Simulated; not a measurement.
Species: the nitrogen ion N4+. Configuration: [He] 2s1.

Calculated with a radial shooting solver on a logarithmic mesh with Libxc functionals: scalar-relativistic Kohn-Sham, exchange-only B88, spin-polarised, spherical densities, point nucleus; open shells are filled with parallel spins first.

Energy parts (hartree):
total: -48.34067
kinetic: 48.39869
electron-nucleus: -103.18526
Hartree: 11.10190
exchange: -4.65599

Orbitals (lengths in bohr, moments of r in powers of bohr; <r^-3> diverges for s and p1/2; r(90%) holds 90 % of the orbital's charge):
1s up: occ. 1; eigenvalue (hartree) -17.63028; <1/r> 6.672; r(90%) 0.409
1s down: occ. 1; eigenvalue (hartree) -17.58093; <1/r> 6.672; r(90%) 0.408
2s up: occ. 1; eigenvalue (hartree) -3.27922; <1/r> 1.396; r(90%) 1.60

The highest occupied level is 2s up at -89.232 eV. The density falls to 0.001 e/bohr^3 at r = 2.14 bohr. Spin moment in Bohr magnetons: 1. For comparison, the ionisation energy in NIST's Atomic Spectra Database is 97.890 eV (measured). In exact Kohn-Sham theory the highest level is minus the ionisation energy, but local and semilocal functionals leave it too shallow, through self-interaction and a potential that decays too fast; potentials with the right tail come closer. Summed over all electrons, <r^2> = 1.422 bohr^2, which gives a Langevin (diamagnetic) susceptibility term of -1.13 x 10^-6 cm^3/mol.

The calculation behind this took 0.05 s of wall time on one thread (processor not recorded).
